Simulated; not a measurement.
All-electron atom: Fr V in [Hg] 6p3 (the NIST ground configuration). Calculated with a radial shooting solver on a logarithmic mesh with Libxc functionals: non-relativistic Kohn-Sham, TPSS, spin-polarised, spherical densities, point nucleus; open shells are filled with parallel spins first (spin-orbit coupling, left out, can overturn this in heavy ions); meta-GGA in the generalised Kohn-Sham scheme; relativity is left out, which matters for an element this heavy.

Normalised radial functions P(r) = r R(r), r in bohr:

```
   r/bohr * 6p up (the largest magnitude, 0.836, reaches the edge; | marks zero)
 0.001628                             *
  0.00188                             *
 0.002188                             *
 0.002527                             *
 0.002942                             *
 0.003398                             *
 0.003956                             *
 0.004568                             *
 0.005318                             *
 0.006142                             |*
  0.00715                             |*
 0.008258                             |*
 0.009613                             |*
   0.0111                             | *
  0.01292                             | *
  0.01505                             | *
  0.01738                             |  *
  0.02023                             |  *
  0.02336                             |   *
   0.0272                             |   *
  0.03141                             |    *
  0.03657                             |    *
  0.04223                             |   *
  0.04916                             |   *
  0.05678                             |  *
   0.0661                             |*
  0.07633                            *|
  0.08887                         *   |
   0.1026                        *    |
   0.1195                      *      |
    0.138                       *     |
   0.1606                         *   |
   0.1855                            *|
    0.216                             |  *
   0.2494                             |      *
   0.2904                             |        *
    0.338                             |        *
   0.3904                             |    *
   0.4545                            *|
   0.5249                      *      |
    0.611                 *           |
   0.7057               *             |
   0.8215                 *           |
   0.9487                       *     |
    1.104                             |   *
    1.276                             |            *
    1.485                             |                    *
    1.715                             |                         *
    1.996                             |                          *
    2.306                             |                       *
    2.684                             |                  *
      3.1                             |           *
    3.609                             |      *
    4.168                             |   *
    4.852                             |*
    5.603                             *
    6.523                             *
```

6p up: eigenvalue -47.686 eV, 4 radial nodes at r = 0.0700, 0.194, 0.449, 1.05 bohr, <r> = 2.06 bohr, 90 % of the charge inside 2.91 bohr.

The calculation behind this took 0.24 s (wall time) on one thread (processor not recorded).
